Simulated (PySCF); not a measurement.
AlH5OS, neutral, multiplicity 1. Atoms are numbered in the order given.

```xyz
8

Al     0.9460     0.6150     0.0075
H      1.5630     0.5282     1.4845
H      1.7331     0.0740    -1.2733
O     -0.2647     1.8119    -0.3415
H     -0.6081     2.3610     0.3765
S     -0.7377    -1.3679     0.2044
H     -1.1625    -1.1934    -1.0698
H      0.0980    -2.3733    -0.1541
```

Geometry: PBE-D3(BJ)/def2-TZVP.

Level of theory: PySCF with PBE0/pcSseg-1.

GIAO shieldings, no solvent; atoms listed in one row are averaged. δ = σ(ref) − σ: ¹H against TMS (σ = 31.56 ppm); ¹⁷O against H2O (σ = 334.2 ppm); ³³S against H2S (σ = 716.7 ppm), references at their B3LYP-D3(BJ)/def2-TZVP geometries, non-relativistic.

Computed chemical shifts:
```tsv
nucleus	atoms	count	δ (ppm)
¹H	H2	1	4.81
¹H	H3	1	4.70
¹H	H7	1	2.84
¹H	H8	1	2.55
¹H	H5	1	1.31
¹⁷O	O4	1	34.9
³³S	S6	1	57.2
```
